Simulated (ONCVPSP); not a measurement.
Pseudopotential generation for erbium: ONCV, PBE, scalar-relativistic.

The input file (ONCVPSP 4.0.1):

```
# ATOM AND REFERENCE CONFIGURATION
# atsym  z   nc   nv     iexc    psfile
  Er 68.00   10    4        4      upf
#
#   n    l    f
    1    0    2.00
    2    0    2.00
    2    1    6.00
    3    0    2.00
    3    1    6.00
    3    2   10.00
    4    0    2.00
    4    1    6.00
    4    2   10.00
    4    3   11.00
    5    0    2.00
    5    1    6.00
    5    2    1.00
    6    0    2.00
#
# PSEUDOPOTENTIAL AND OPTIMIZATION
# lmax
    2
#
#   l,   rc,      ep,       ncon, nbas, qcut
    0    1.85    0.00    4    7    8.20
    1    1.95    0.00    4    8    6.00
    2    2.80    0.00    4    8    4.70
#
# LOCAL POTENTIAL
# lloc, lpopt,  rc(5),   dvloc0
    4    5    1.25    6.00
#
# VANDERBILT-KLEINMAN-BYLANDER PROJECTORs
# l, nproj, debl
    0    3    1.20
    1    2    1.10
    2    2    0.80
#
# MODEL CORE CHARGE
# icmod, fcfact, rcfact
    1    0.45    0.00
#
# LOG DERIVATIVE ANALYSIS
# epsh1, epsh2, depsh
   -4.00    5.00    0.02
#
# OUTPUT GRID
# rlmax, drl
    6.00    0.01
#
# TEST CONFIGURATIONS
# ncnf
    4
# nvcnf
#   n    l    f
    4
    5    0    2.00
    5    1    6.00
    5    2    1.00
    6    0    1.00
#
    4
    5    0    2.00
    5    1    6.00
    5    2    1.00
    6    0    0.00
#
    4
    5    0    2.00
    5    1    6.00
    5    2    0.00
    6    0    0.00
#
    5
    5    0    2.00
    5    1    6.00
    5    2    1.00
    6    0    0.00
    6    1    1.00
#
```

Command:

```bash
oncvpsp.x < Er.dat > Er.out
```

Resulting log (shortened: citation, most of the input echo, consistency checks and plot data are left out):

```
ONCVPSP  (Optimized Norm-Conservinng Vanderbilt PSeudopotential)
scalar-relativistic version 4.0.1

#   n    l    f        energy (Ha)
    1    0    2.00    -2.1088157E+03
    2    0    2.00    -3.5449144E+02
    2    1    6.00    -3.1353196E+02
    3    0    2.00    -7.9659493E+01
    3    1    6.00    -6.7202608E+01
    3    2   10.00    -5.1620200E+01
    4    0    2.00    -1.5935952E+01
    4    1    6.00    -1.1835241E+01
    4    2   10.00    -6.3438979E+00
    4    3   11.00    -3.4846701E-01
    5    0    2.00    -2.0586680E+00
    5    1    6.00    -1.0936183E+00
    5    2    1.00    -7.6654552E-02
    6    0    2.00    -1.6219141E-01

Reference configufation results
  iterations    36
  all-electron total energy (Ha)   -1.30861925D+04

Begin loop to  construct optimized pseudo wave functions
and semi-local pseudopoentials for all angular momenta

   Wellstate for l =  0  n =  7
     eigenvalue =   1.0378
     asymptotic potential =   1.5378
     half-point radius =  4.1273

Calculating optimized projector #   1

 for l=   0

    Fraction of norm inside rc  0.920062
    Optimizing pswf for qcut=   8.21 a_B^-1,  ecut=  33.70 Ha
    Residual kinetic energy error=  1.11D-07 Ha

    Energy error per electron        Cutoff
         Ha          eV             Ha
         0.01000     0.27211       15.49
         0.00100     0.02721       20.15
         0.00010     0.00272       24.12
         0.00001     0.00027       27.39

Calculating optimized projector #   2

 for l=   0

    Fraction of norm inside rc  0.044747
    Optimizing pswf for qcut=   8.21 a_B^-1,  ecut=  33.70 Ha
    Residual kinetic energy error=  1.48D-08 Ha

    Energy error per electron        Cutoff
         Ha          eV             Ha
         0.01000     0.27211       11.45
         0.00100     0.02721       17.33
         0.00010     0.00272       22.08
         0.00001     0.00027       25.78

Calculating optimized projector #   3

 for l=   0

    Fraction of norm inside rc  0.090936
    Optimizing pswf for qcut=   8.21 a_B^-1,  ecut=  33.70 Ha
    Residual kinetic energy error=  6.33D-08 Ha

    Energy error per electron        Cutoff
         Ha          eV             Ha
         0.01000     0.27211       14.54
         0.00100     0.02721       19.92
         0.00010     0.00272       24.42
         0.00001     0.00027       28.02

   Wellstate for l =  1  n =  6
     eigenvalue =   0.0064
     asymptotic potential =   0.5064
     half-point radius =  8.1346

Calculating optimized projector #   1

 for l=   1

    Fraction of norm inside rc  0.840897
    Optimizing pswf for qcut=   6.00 a_B^-1,  ecut=  18.00 Ha
    Residual kinetic energy error=  1.76D-05 Ha

    Energy error per electron        Cutoff
         Ha          eV             Ha
         0.01000     0.27211        6.17
         0.00100     0.02721        8.57
         0.00010     0.00272       15.27
         0.00001     0.00027       24.52

Calculating optimized projector #   2

 for l=   1

    Fraction of norm inside rc  0.043916
    Optimizing pswf for qcut=   6.00 a_B^-1,  ecut=  18.00 Ha
    Residual kinetic energy error=  7.36D-06 Ha

    Energy error per electron        Cutoff
         Ha          eV             Ha
         0.01000     0.27211        4.63
         0.00100     0.02721        6.82
         0.00010     0.00272       13.47
         0.00001     0.00027       17.50

   Wellstate for l =  2  n =  7
     eigenvalue =   0.7233
     asymptotic potential =   1.2233
     half-point radius =  7.2687

Calculating optimized projector #   1

 for l=   2

    Fraction of norm inside rc  0.579415
    Optimizing pswf for qcut=   4.70 a_B^-1,  ecut=  11.05 Ha
    Residual kinetic energy error=  8.43D-06 Ha

    Energy error per electron        Cutoff
         Ha          eV             Ha
         0.01000     0.27211        6.06
         0.00100     0.02721        8.02
         0.00010     0.00272        9.49
         0.00001     0.00027       11.79

Calculating optimized projector #   2

 for l=   2

    Fraction of norm inside rc  0.122444
    Optimizing pswf for qcut=   4.70 a_B^-1,  ecut=  11.05 Ha
    Residual kinetic energy error=  2.35D-05 Ha

    Energy error per electron        Cutoff
         Ha          eV             Ha
         0.01000     0.27211        6.31
         0.00100     0.02721        8.39
         0.00010     0.00272       10.20
         0.00001     0.00027       12.42

Construct Vanderbilt / Kleinmman-Bylander projectors

B matrix Hermiticity error, ll=   0
   1   2    1.7825E-04
   1   3   -3.8732E-04
   2   3    4.8030E-05

  Orthonormal projector coefficients  1.8105E+01  1.4911E+00  4.4081E-01

B matrix Hermiticity error, ll=   1
   1   2    8.0194E-05

  Orthonormal projector coefficients  3.7950E+00  8.7650E-01

B matrix Hermiticity error, ll=   2
   1   2   -3.7257E-05

  Orthonormal projector coefficients  1.7695E+00 -6.8345E-01

Model core correction analysis
  based on d2Exc/dn_idn_j

d2excae - all-electron derivatives

   -2.668188D-02   -2.330382D-02   -7.524103D-03   -1.400824D-03
   -2.331227D-02   -2.381042D-02   -1.082373D-02   -2.021400D-03
   -7.661626D-03   -1.126620D-02   -1.079492D-02   -4.012911D-03
   -1.605237D-03   -2.755920D-03   -5.262100D-03   -3.289871D-03

d2excps - pseudofunction derivatives with no core correction

   -4.224764D-02   -3.359040D-02   -9.195118D-03   -2.472043D-03
   -3.360126D-02   -3.070790D-02   -1.254011D-02   -2.795097D-03
   -9.351863D-03   -1.304416D-02   -1.246172D-02   -4.464818D-03
   -2.705058D-03   -3.631915D-03   -5.889106D-03   -3.719068D-03

rms 2nd derivative error    5.704080E-03

Polynomial model core charge

d2excps - pseudofunction derivatives with core correction

   -2.619135D-02   -2.268010D-02   -7.550334D-03   -1.395673D-03
   -2.268861D-02   -2.270394D-02   -1.079172D-02   -2.048029D-03
   -7.687820D-03   -1.123412D-02   -1.114989D-02   -4.040264D-03
   -1.600045D-03   -2.782484D-03   -5.289581D-03   -3.283100D-03

rms 2nd derivative error    3.853026E-04

Pseudoatom total energy  -40.087430

Diagnostic tests using Vanderbilt-Kleinman-Bylander pseudopotentials
  1 or more projectors used as specified by nproj input data

   l    rcore       rmatch      e in        delta e   norm test  slope test

   0   1.8520939   1.9083275  -2.0586680   0.0000020   1.0001598   1.0001576
   0   1.8520939   1.9083275  -0.1621914   0.0000028   1.0000398   1.0000315
   0   1.8520939   1.9083275   1.0378086   0.0000374   1.0002745   1.0002745

   1   1.9545412   2.0138853  -1.0936183  -0.0000019   1.0001115   1.0001196
   1   1.9545412   2.0138853   0.0063817   0.0000044   1.0002541   1.0002541

   2   2.8152804   2.9007584  -0.0766546  -0.0000002   1.0000332   1.0000311
   2   2.8152804   2.9007584   0.7233455   0.0000023   1.0001177   1.0001177

 Testing for bound ghosts
   n   l    E NL Schr. Eq   E Basis Diag.   E Cutoff

   1   0       -2.058666       -2.058654     76.98
   2   0       -0.162189       -0.101901     76.98

   2   1       -1.093620       -1.093600     79.44

   3   2       -0.076655       -0.074660     43.42

 Testing for highly-localized positive-energy ghosts
       l    <radius>/rc     E Basis Diag.   E Cutoff

       0        0.156758       18.801439     76.98  WARNING - GHOST(+)

Test configuration 0

   n   l     f        eae           eps        diff
   1   0  2.0000-2108.81565178
   2   0  2.0000 -354.49144139
   2   1  6.0000 -313.53195513
   3   0  2.0000  -79.65949321
   3   1  6.0000  -67.20260786
   3   2 10.0000  -51.62019988
   4   0  2.0000  -15.93595182
   4   1  6.0000  -11.83524112
   4   2 10.0000   -6.34389790
   4   3 11.0000   -0.34846701
   5   0  2.0000   -2.05866796   -2.05866592    2.05D-06
   5   1  6.0000   -1.09361827   -1.09362016   -1.89D-06
   5   2  1.0000   -0.07665455   -0.07665471   -1.59D-07
   6   0  2.0000   -0.16219141   -0.16218863    2.78D-06

    Total energies and differences
      AE_ref= -1.30861925D+04  AE_tst= -1.30861925D+04  dif=  0.00D+00
      PS_ref= -4.00874298D+01  PS_tst= -4.00874298D+01  dif=  2.84D-14
      PSP excitation error= -2.84D-14

Test configuration 1

   n   l     f        eae           eps        diff
   1   0  2.0000-2109.05843752
   2   0  2.0000 -354.73296390
   2   1  6.0000 -313.77355014
   3   0  2.0000  -79.90064638
   3   1  6.0000  -67.44376986
   3   2 10.0000  -51.86134831
   4   0  2.0000  -16.17722241
   4   1  6.0000  -12.07653292
   4   2 10.0000   -6.58516354
   4   3 11.0000   -0.58961903
   5   0  2.0000   -2.30009068   -2.30194594   -1.86D-03
   5   1  6.0000   -1.33492906   -1.33635301   -1.42D-03
   5   2  1.0000   -0.29837998   -0.29889466   -5.15D-04
   6   0  1.0000   -0.36013139   -0.36039341   -2.62D-04

    Total energies and differences
      AE_ref= -1.30861925D+04  AE_tst= -1.30859337D+04  dif=  2.59D-01
      PS_ref= -4.00874298D+01  PS_tst= -3.98283896D+01  dif=  2.59D-01
      PSP excitation error= -1.62D-04

Test configuration 2

   n   l     f        eae           eps        diff
   1   0  2.0000-2109.34618018
   2   0  2.0000 -355.01883190
   2   1  6.0000 -314.05954481
   3   0  2.0000  -80.18549058
   3   1  6.0000  -67.72863319
   3   2 10.0000  -52.14625781
   4   0  2.0000  -16.46237304
   4   1  6.0000  -12.36177479
   4   2 10.0000   -6.87045808
   4   3 11.0000   -0.87462748
   5   0  2.0000   -2.58553202   -2.59147352   -5.94D-03
   5   1  6.0000   -1.61865137   -1.62331278   -4.66D-03
   5   2  1.0000   -0.55660432   -0.55858271   -1.98D-03

    Total energies and differences
      AE_ref= -1.30861925D+04  AE_tst= -1.30854646D+04  dif=  7.28D-01
      PS_ref= -4.00874298D+01  PS_tst= -3.93585180D+01  dif=  7.29D-01
      PSP excitation error= -9.43D-04

Test configuration 3

psatom: WARNING lschvkbb convergence error n,l,iter=   3   2   3
ea(ii),et,emin,emax -7.665471E-02 -8.432018E-02 -8.432018E-02 -8.432018E-02
run_config: WARNING for fully non-local PS atom, stg. 1
 WARNING no output for configuration 4

Test configuration 4

   n   l     f        eae           eps        diff
   1   0  2.0000-2109.10907648
   2   0  2.0000 -354.78308620
   2   1  6.0000 -313.82366219
   3   0  2.0000  -79.95054331
   3   1  6.0000  -67.49366665
   3   2 10.0000  -51.91126690
   4   0  2.0000  -16.22736705
   4   1  6.0000  -12.12671412
   4   2 10.0000   -6.63537167
   4   3 11.0000   -0.63978993
   5   0  2.0000   -2.35089584   -2.35429398   -3.40D-03
   5   1  6.0000   -1.38476954   -1.38737962   -2.61D-03
   5   2  1.0000   -0.33711827   -0.33810959   -9.91D-04
   6   1  1.0000   -0.24186165   -0.24206621   -2.05D-04

    Total energies and differences
      AE_ref= -1.30861925D+04  AE_tst= -1.30857886D+04  dif=  4.04D-01
      PS_ref= -4.00874298D+01  PS_tst= -3.96830994D+01  dif=  4.04D-01
      PSP excitation error= -3.90D-04
```

The run took about 8 s on one core of a shared server CPU.
